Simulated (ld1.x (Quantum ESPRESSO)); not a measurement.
## BLYP TM dataset for Cr, scalar-relativistic all-electron reference.

```json
{
  "Element": "chromium (Cr)",
  "Generator": "ld1.x (Quantum ESPRESSO) 7.5",
  "Type": "norm-conserving Troullier–Martins (Kleinman–Bylander form)",
  "Functional": "BLYP",
  "Relativity": "scalar-relativistic",
  "Frozen core": "[Ar]",
  "Valence charge": "6",
  "Reference configuration": "3d5 4s1 4p0",
  "Partial waves": "4p (bound, empty): rc 3.70 bohr; 3d (bound): rc 1.00 bohr; 4s (bound): rc 2.75 bohr",
  "Local potential": "the s channel",
  "Core correction": "a·sin(br)/r model core inside 0.85 bohr"
}
```

All-electron outer shells of the reference configuration (BLYP, scalar-relativistic, ld1.x):

```tsv
shell	level (eV)	outermost node (bohr)	outermost maximum (bohr)
3s	-73.76	0.36	0.78
3p	-45.28	0.33	0.80
4s	-3.98	1.12	2.74
3d	-2.85	–	0.84
4p	-0.95	1.25	3.99
```

Task: Estimate the cutoffs (Ry, on a coarse ladder) from which the occupation-weighted sum of valence levels, in a spherical-Bessel basis at the reference potential, stays within 10 and 1 mRy of its value at 400 Ry.

Result: 180 Ry and 200 Ry.

Task: What does a ghost test show?

Result: No extra level below or beside the all-electron valence levels (p, d, s, f tested).

Task: Which valence shell sets the plane-wave cutoff?

Result: 3d: its level needs 180 Ry to come within 1 mRy, against 12 Ry for 4s.

Task: Tests: 3d5 4s0 4p0; 3d4 4s0 4p0; 3d3 4s0 4p0; 3d5 4s0 4p1; 3d4 4s1 4p1; 3d2 4s0 4p0; 3d6 4s0 4p0. Which has the largest error in its energy relative to the reference configuration, and how large is it?

Result: 3d2 4s0 4p0, with -4404 meV (all-electron minus pseudo) on +102.14 eV.

The run behind this needed 1 s of wall time on one thread (processor not recorded).
